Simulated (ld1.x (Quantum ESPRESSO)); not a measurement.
## Building the ultrasoft potential for Ba (PBEsol, fully relativistic).

```
Element                 : barium
Generator               : ld1.x (Quantum ESPRESSO) 7.5
Type                    : ultrasoft
Functional              : PBEsol
Relativity              : fully relativistic
Frozen core             : [Xe]
Valence charge          : 2
Reference configuration : 5d0 6s2 6p0
Partial waves           : 6s (bound): rcut 4.10, rcutus 4.30 bohr; 6s channel at 0.25 Ry: rcut 4.10, rcutus 4.30 bohr; 6p (bound, empty): rcut 4.00, rcutus 4.55 bohr; 6p channel at 1.25 Ry: rcut 4.00, rcutus 4.55 bohr; 5d (bound, empty): rcut 2.35, rcutus 3.10 bohr; 5d channel at 1.05 Ry: rcut 2.35, rcutus 3.10 bohr; 4f channel at 0.2 Ry: rcut 4.00, rcutus 4.35 bohr; 4f channel at 2.55 Ry: rcut 4.00, rcutus 4.35 bohr
Local potential         : all-electron potential smoothed inside 2.55 bohr (lloc = -1)
Core correction         : a·sin(br)/r model core inside 2.70 bohr
Augmentation charge     : built from norm-conserving waves at rcut, not smoothed further
```

Open shells are filled in proportion to 2j + 1 (rel_dist='average').

All-electron outer shells of the reference configuration (PBEsol, scalar-relativistic, ld1.x):

| shell | level (eV) | outermost node (bohr) | outermost maximum (bohr) |
| --- | --- | --- | --- |
| 5s | -33.70 | 0.80 | 1.47 |
| 5p | -18.74 | 0.86 | 1.67 |
| 6s | -3.25 | 1.97 | 4.16 |
| 5d | -2.03 | 1.00 | 2.49 |
| 6p | -1.23 | 2.36 | 5.40 |

Does this generation succeed?

No. ld1.x (Quantum ESPRESSO) 7.5 stopped with "run_pseudo: Errors in PS-KS equation": the pseudo-atom solver did not find the valence states with the expected number of nodes, which is the usual sign of a ghost state. Before that it printed "Warning: n=1, l=0 expected 0 nodes, found 1".

The run behind this lasted 0.94 s of wall time on one thread (processor not recorded).
